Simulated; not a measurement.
All-electron atom: Ne7+ in [He] 2s1. Calculated with a radial shooting solver on a logarithmic mesh with Libxc functionals: non-relativistic Kohn-Sham, exchange-only B88, spin-polarised, spherical densities, point nucleus; open shells are filled with parallel spins first.

Radial electron density D(r) = 4 pi r^2 rho(r):

```
   r/bohr * D(r) (the largest magnitude, 10.7, reaches the edge; | marks zero)
 0.007423 | *
 0.008171 | *
 0.008995 |  *
 0.009901 |  *
   0.0109 |   *
  0.01209 |    *
  0.01331 |    *
  0.01465 |     *
  0.01613 |       *
  0.01775 |        *
  0.01954 |         *
  0.02169 |           *
  0.02387 |             *
  0.02628 |               *
  0.02892 |                  *
  0.03184 |                     *
  0.03505 |                        *
  0.03889 |                           *
   0.0428 |                              *
  0.04712 |                                  *
  0.05186 |                                     *
  0.05709 |                                         *
  0.06335 |                                             *
  0.06973 |                                                *
  0.07676 |                                                  *
  0.08449 |                                                    *
    0.093 |                                                      *
   0.1024 |                                                      *
   0.1136 |                                                     *
    0.125 |                                                   *
   0.1376 |                                                 *
   0.1515 |                                             *
   0.1668 |                                        *
   0.1836 |                                   *
   0.2037 |                             *
   0.2242 |                       *
   0.2468 |                   *
   0.2717 |              *
   0.2991 |           *
   0.3318 |         *
   0.3653 |       *
   0.4021 |       *
   0.4426 |       *
   0.4872 |       *
   0.5363 |        *
    0.595 |        *
    0.655 |       *
    0.721 |      *
   0.7936 |     *
   0.8736 |    *
   0.9616 |   *
    1.067 | *
    1.175 |*
    1.293 |*
    1.423 *
    1.567 *
    1.724 *
    1.913 *
    2.106 *
    2.318 *
```

D(r) has 2 maxima, at r = 0.101, 0.567 bohr, and minima at 0.412 bohr, inside which lie 2.10 electrons.

Timing: the run behind this took 0.04 s (wall time) on one thread (processor not recorded).
